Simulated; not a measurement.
Consider the cleavage of the Al–Si bond: `F[SiH]([AlH2])[AlH][Cl]` + `NCN` → `NC[NH][AlH2]` + `F[SiH2][AlH][Cl]`.

Gas-phase electronic energies from the program, PBE0-D4/def2-TZVP geometries. CCSD(T)/CBS is the MP2 limit (def2-TZVPP, def2-QZVPP) plus CCSD(T) − MP2 in def2-TZVPP, frozen cores. Functionals use def2-TZVPP. Each species was taken in one conformer, which may not be the lowest. Close contacts that the SMILES don't draw, and that count in the energies: Cl···Al 2.51 Å in `F[SiH]([AlH2])[AlH][Cl]`.

`F[SiH]([AlH2])[AlH][Cl]`:

Z-matrix (Å, degrees):
```
Si
Al 1 2.485
Al 1 2.434 2 85.2
F 1 1.614 2 122.3 3 118.8
H 1 1.495 2 116.5 3 -106.6
Cl 2 2.507 1 84.8 3 19.5
H 2 1.586 1 120.4 3 118.9
H 2 1.589 1 114.2 3 -79.1
H 3 1.582 1 155.7 2 146.3
```

`NCN`:

```xyz
9

N    -0.087   -0.036    1.337
C     0.434    0.276    0.032
N    -0.489   -0.029   -1.055
H    -1.026    0.337    1.424
H    -0.152   -1.038    1.470
H     1.405   -0.231   -0.058
H     0.634    1.351   -0.012
H    -0.181    0.397   -1.922
H    -0.538   -1.028   -1.216
```

`NC[NH][AlH2]`:

Z-matrix (Å, degrees):
```
C
N 1 1.438
N 1 1.452 2 110.6
H 1 1.101 2 107.5 3 -125.1
H 1 1.099 2 111.4 3 118.4
Al 2 1.770 1 128.5 3 123.3
H 2 1.012 1 110.5 3 -54.5
H 3 1.013 1 111.0 2 172.2
H 3 1.013 1 110.3 2 -68.2
H 6 1.585 2 117.4 1 -0.7
H 6 1.583 2 117.8 1 179.5
```

`F[SiH2][AlH][Cl]`:

Cartesian coordinates in Å:
```
F -1.350 1.593 0.600
Si -0.942 0.039 0.544
Al 1.185 -0.264 -0.659
Cl 2.143 1.443 -1.413
H -0.860 -0.455 1.947
H -2.060 -0.695 -0.115
H 1.884 -1.661 -0.904
```

**Question.** Is it downhill or uphill in electronic energy at CCSD(T)/CBS, and by how much? (An estimate is asked.)

**Answer.** The calculation gave: Downhill: ΔE = -77.9 kJ/mol.

**Question.** What do these levels give: LDA (SPW92), CAM-B3LYP, RPA@PBE/def2-TZVPP, HF/def2-SVP, CCSD/def2-SVP, HF/def2-QZVPP? (Estimate.)

**Answer.** Computed: LDA (SPW92) -45.9, CAM-B3LYP -92.0, RPA@PBE/def2-TZVPP -81.3, HF/def2-SVP -105.6, CCSD/def2-SVP -89.3, HF/def2-QZVPP -112.2 kJ/mol.

**Question.** What do rigid-rotor, harmonic-oscillator terms from PBE0-D4/def2-TZVP frequencies (298.15 K, 1 bar) make of the CCSD(T)/CBS value? (Estimate.)

**Answer.** Computed: ΔZPE = -7.4 kJ/mol, ΔH = -85.9 kJ/mol, ΔS = 15 J/(mol·K), ΔG = -90.4 kJ/mol. Modes under 50 cm⁻¹ make the entropy rough.

Largest T1 diagnostic among the species: 0.013.

The D4 term adds +6.1 kJ/mol with B3LYP and +2.9 kJ/mol with PBE0; it sums over pairs of atoms, weighted by their polarisabilities, and B3LYP, whose exchange is more repulsive, gets the larger term. Leaving LDA and LC-ωPBE aside and taking each functional with its dispersion term where it has one, the values, not all of them listed here, spread over 37.5 kJ/mol, from CAM-B3LYP-D4 to PBE-D4. LDA lies +8.7 kJ/mol from PBE without D4. From PBE to PBE0 (25 % exact exchange), in def2-TZVPP and without D4, ΔE moves by −5.1 kJ/mol.

B3LYP here is the variant with VWN-RPA as its local correlation; programs differ in this.

Wall-clock times of runs on species here (7 to 11 atoms): PBE-D4/def2-TZVPP single point (4 runs), 1.4 to 3.5 s each; LC-wPBE/def2-TZVPP single point (4 runs), 1.7 to 3.6 s each; CAM-B3LYP-D4/def2-TZVPP single point (4 runs), 2.1 to 5.5 s each; B3LYP-D4/def2-TZVPP single point (4 runs), 2.6 to 7 s each; PBE0-D4/def2-TZVP relaxation (4 runs), 14 to 46 s each; PBE0-D4/def2-TZVP vibrational analysis (4 runs), 51 s to 3.2 min each. They ran on 2 to 4 threads of various Arm Neoverse and Intel Xeon processors. The hosts were shared, and the program was a development build.
